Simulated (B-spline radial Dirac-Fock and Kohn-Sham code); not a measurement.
The computed values come from a radial B-spline solver: multi-electron Dirac-Fock with separately optimised hole states, Breit and Lamb-shift corrections added in first order. K edges are those of the screened (neutral excited atom) model, which lie within a few eV to tens of eV of tabulated edges.

An X-ray tube with a astatine target emits Kα1 at 81512.1 eV and Kβ1 at 92303.1 eV. K edges of lighter neighbours: Hg 83099.6 eV, Tl 85525.6 eV, Pb 87999.0 eV, Bi 90521.1 eV, Po 93092.3 eV.

Q: Which of these can serve as a Kβ filter, and which fluoresce under Kα1?

A: A Kβ filter needs its edge between the two lines: Hg, Tl, Pb, Bi. Kα1 excites none of their K shells.
